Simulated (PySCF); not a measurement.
## HOMO energy and vertical ionisation energy

ωB97X-D3(BJ)/ma-def2-TZVP single points (PySCF) on relaxed neutral molecules. The ionisation energy is the difference of two SCF energies at the neutral's structure.

| molecule | −ε(HOMO) / eV | vertical ionisation energy / eV |
| --- | --- | --- |
| `C#CC=C(CC)CC` (C8H12) | 8.77 | 8.49 |
| 2-methyl-1-buten-3-yne, `C#CC(=C)C` (C5H6) | 9.26 | 9.14 |
| `C/C=C/C` (C4H8) | 9.27 | 9.17 |
| `C/C=C/CC` (C5H10) | 9.28 | 9.10 |
| cyclobutene, `C1=CCC1` (C4H6) | 9.52 | 9.47 |
| ethynylcyclohexane, `C#CC1CCCCC1` (C8H12) | 9.96 | 9.82 |
| 3-methylbut-1-yne, `C#CC(C)C` (C5H8) | 10.08 | ? |
| 1-pentyne, `C#CCCC` (C5H8) | 10.09 | 10.09 |
| `C#CCC` (C4H6) | 10.10 | 10.16 |

Task: Fit a straight line to the complete rows and predict the ionisation energy of 3-methylbut-1-yne, `C#CC(C)C` (C5H8).

Result: IE = -1.835 + 1.182·(−ε) (8 points, rms 0.06 eV, correlation 0.994). At 10.08 this gives 10.08 eV; the calculation itself gave 10.05 eV, so the fit is off by 0.03.

(3-methylbut-1-yne) Structures, frequencies and single points took 17 min of wall time on 1 thread of Arm Neoverse V2 (shared host), launched as `OMP_NUM_THREADS=1 python redox_run.py task.json out`.
